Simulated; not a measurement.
Minus the highest occupied eigenvalue as an estimate of the ionisation energy, Cd to Cd19+. The LB94 potential has the -1/r tail that LDA and GGA lack but no energy functional. All-electron calculation, scalar-relativistic Kohn-Sham, LB94 model potential, spin-polarised, spherical densities, finite nucleus; open shells are filled with parallel spins first (spin-orbit coupling, left out, can overturn this in heavy ions); Fermi nuclear charge, rms radius 4.6087 fm. Program: a radial shooting solver on a logarithmic mesh with Libxc functionals.

[
 {"species": "Cd", "configuration": "[Kr] 4d10 5s2", "HOMO": "5s", "-e(HOMO) (eV)": "10.462", "<r> (bohr)": "2.70", "IE, NIST (eV)": "8.994", "kind": "exp."},
 {"species": "Cd+", "configuration": "[Kr] 4d10 5s1", "HOMO": "5s up", "-e(HOMO) (eV)": "19.096", "<r> (bohr)": "2.51", "IE, NIST (eV)": "16.908", "kind": "exp."},
 {"species": "Cd2+", "configuration": "[Kr] 4d10", "HOMO": "4d", "-e(HOMO) (eV)": "38.625", "<r> (bohr)": "1.25", "IE, NIST (eV)": "37.47", "kind": "exp."},
 {"species": "Cd3+", "configuration": "[Kr] 4d9", "HOMO": "4d down", "-e(HOMO) (eV)": "54.379", "<r> (bohr)": "1.20", "IE, NIST (eV)": "51", "kind": "theory"},
 {"species": "Cd4+", "configuration": "[Kr] 4d8", "HOMO": "4d down", "-e(HOMO) (eV)": "71.339", "<r> (bohr)": "1.15", "IE, NIST (eV)": "68", "kind": "theory"},
 {"species": "Cd5+", "configuration": "[Kr] 4d7", "HOMO": "4d down", "-e(HOMO) (eV)": "89.389", "<r> (bohr)": "1.12", "IE, NIST (eV)": "87", "kind": "theory"},
 {"species": "Cd6+", "configuration": "[Kr] 4d6", "HOMO": "4d down", "-e(HOMO) (eV)": "108.47", "<r> (bohr)": "1.08", "IE, NIST (eV)": "105", "kind": "theory"},
 {"species": "Cd7+", "configuration": "[Kr] 4d5", "HOMO": "4d up", "-e(HOMO) (eV)": "130.76", "<r> (bohr)": "1.05", "IE, NIST (eV)": "130", "kind": "theory"},
 {"species": "Cd8+", "configuration": "[Kr] 4d4", "HOMO": "4d up", "-e(HOMO) (eV)": "151.63", "<r> (bohr)": "1.03", "IE, NIST (eV)": "150", "kind": "theory"},
 {"species": "Cd9+", "configuration": "[Kr] 4d3", "HOMO": "4d up", "-e(HOMO) (eV)": "173.31", "<r> (bohr)": "1.00", "IE, NIST (eV)": "173", "kind": "theory"},
 {"species": "Cd10+", "configuration": "[Kr] 4d2", "HOMO": "4d up", "-e(HOMO) (eV)": "195.79", "<r> (bohr)": "0.976", "IE, NIST (eV)": "195", "kind": "theory"},
 {"species": "Cd11+", "configuration": "[Kr] 4d1", "HOMO": "4d up", "-e(HOMO) (eV)": "219.07", "<r> (bohr)": "0.953", "IE, NIST (eV)": "218", "kind": "theory"},
 {"species": "Cd12+", "configuration": "[Kr]", "HOMO": "4p", "-e(HOMO) (eV)": "308.22", "<r> (bohr)": "0.858", "IE, NIST (eV)": "305", "kind": "theory"},
 {"species": "Cd13+", "configuration": "[Ar] 3d10 4s2 4p5", "HOMO": "4p down", "-e(HOMO) (eV)": "334.57", "<r> (bohr)": "0.844", "IE, NIST (eV)": "329", "kind": "theory"},
 {"species": "Cd14+", "configuration": "[Ar] 3d10 4s2 4p4", "HOMO": "4p down", "-e(HOMO) (eV)": "361.57", "<r> (bohr)": "0.831", "IE, NIST (eV)": "358", "kind": "theory"},
 {"species": "Cd15+", "configuration": "[Ar] 3d10 4s2 4p3", "HOMO": "4p up", "-e(HOMO) (eV)": "391.36", "<r> (bohr)": "0.823", "IE, NIST (eV)": "385", "kind": "theory"},
 {"species": "Cd16+", "configuration": "[Ar] 3d10 4s2 4p2", "HOMO": "4p up", "-e(HOMO) (eV)": "419.36", "<r> (bohr)": "0.811", "IE, NIST (eV)": "421", "kind": "theory"},
 {"species": "Cd17+", "configuration": "[Ar] 3d10 4s2 4p1", "HOMO": "4p up", "-e(HOMO) (eV)": "447.94", "<r> (bohr)": "0.799", "IE, NIST (eV)": "452.6", "kind": "semi-emp."},
 {"species": "Cd18+", "configuration": "[Ar] 3d10 4s2", "HOMO": "4s", "-e(HOMO) (eV)": "523.83", "<r> (bohr)": "0.760", "IE, NIST (eV)": "513", "kind": "theory"},
 {"species": "Cd19+", "configuration": "[Ar] 3d10 4s1", "HOMO": "4s up", "-e(HOMO) (eV)": "555.18", "<r> (bohr)": "0.752", "IE, NIST (eV)": "546.2", "kind": "semi-emp."}
]

Reference values: NIST Atomic Spectra Database (exp. = measured, semi-emp. = semi-empirical, theory = theoretical value adopted there). Open shells are spherical and high-spin; term and fine-structure splittings are not resolved.

Time and hardware: 20 timed runs behind this needed 0.1 to 2.4 s of wall time each (median 0.13 s), on one thread (processor not recorded).
